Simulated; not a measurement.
Ideal-gas functions of `[CH3][In]([OH])[F]` at 500 K and 1 bar, from a frequency run at PBE0-D4/def2-TZVP.

Molar mass 165.86 g/mol, point group Cs (symmetry number 1), electronic degeneracy 1, moments of inertia 94.036, 123.985, 214.842 u Å². Harmonic wavenumbers (cm⁻¹, unscaled): 16, 99, 133, 152, 294, 515, 584, 614, 733, 750, 806, 1198, 1449, 1451, 3076, 3173, 3186, 3892.

Use S(trans) = R[1.5 ln M + 2.5 ln T − 1.1517]; rotational temperatures θ = 24.2544 K / I; S(rot) = R[ln(√π/σ · √(T³/θAθBθC)) + 1.5]; for each mode x = 1.438777 ν̃/T, S = R[x/(eˣ − 1) − ln(1 − e⁻ˣ)] and H = RT x/(eˣ − 1); 1 cm⁻¹ = 0.0119627 kJ/mol; R = 8.31446 J/(mol·K).

**Question.** By hand: the entropy, in J/(mol·K).

**Answer.** Translation 183.3. Rotation: θ = 0.2579, 0.1956, 0.1129 K, giving 116.2. Vibration, mode by mode: 33.91, 18.78, 16.35, 15.26, 9.95, 5.77, 4.91, 4.59, 3.50, 3.36, 2.96, 1.21, 0.67, 0.67, 0.01, 0.01, 0.01, 0.00, in all 121.9. Electronic 0.0. Sum 421.4 J/(mol·K).

**Question.** By hand: H − E and G − E in kJ/mol, counted from the electronic energy.

**Answer.** Zero-point energy ½ × 22121 × 0.0119627 = 132.3; thermal vibration 26.4; translation, rotation and pV give 4 RT = 16.6. H − E = 175.3 kJ/mol, and G − E = 175.3 − 500 × 421.4/1000 = -35.4 kJ/mol.

Vibration gives 29 % of the entropy, 69.0 J/(mol·K) of it from the modes under 150 cm⁻¹: soft modes count most, and the harmonic formula is weakest for them. The sum counts one conformer and one mirror image; others add a mixing term.

Wall-clock times of runs on this molecule (8 atoms): PBE0-D4/def2-TZVP relaxation, 24 s; PBE0-D4/def2-TZVP vibrational analysis, 2.3 min. They ran on 2 threads (processor not recorded). The program was a development build.
